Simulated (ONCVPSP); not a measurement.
Fm: ONCV pseudisation with PBEsol, scalar-relativistic reference atom.

* Element: fermium (Fm)
* Generator: ONCVPSP 4.0.1
* Type: optimised norm-conserving Vanderbilt (ONCV)
* Functional: PBEsol
* Relativity: scalar-relativistic
* Frozen core: [Xe] 4f14 5d10
* Valence charge: 22
* Reference configuration: 5f11 6s2 6p6 6d1 7s2
* Partial waves: 6s+7s: rc 2.35 bohr, ncon 4, nbas 7, qcut 5.2 1/bohr, 3 projectors, debl 2.4 Ha; 6p: rc 2.10 bohr, ncon 4, nbas 9, qcut 8.4 1/bohr, 2 projectors, debl 3.6 Ha; 6d: rc 2.75 bohr, ncon 3, nbas 8, qcut 4.1 1/bohr, 2 projectors, debl 2.7 Ha; 5f: rc 1.50 bohr, ncon 5, nbas 9, qcut 11 1/bohr, local
* Local potential: the f channel
* Core correction: Teter function, fcfact 1.75, rcfact 1.3

(1) Estimate the cutoffs (Ha) at which the residual kinetic energy of the hardest occupied pseudo-wave falls to 1 and 0.1 mHa per electron.

(2) Does the potential have ghost states?

(3) Which valence shell sets the plane-wave cutoff?

## Answers

(1) 54 Ha and 61 Ha.

(2) Ghosts flagged at negative energy: s at -70.6 eV; GHOST(+) flagged for p at 12.1 eV, d at 134.3 eV. A true bound ghost makes a file unfit for plane-wave use.

(3) 5f: 54 Ha for 1 mHa per electron, against 19 Ha for 6p.

Its largest configuration-test error is -71 meV (5f12 6s2 6p6 6d0 7s0). 3 of 4 tests not solved or not reliable.

Cost: the ONCVPSP run behind this took 5.8 s of wall time on one thread (processor not recorded).
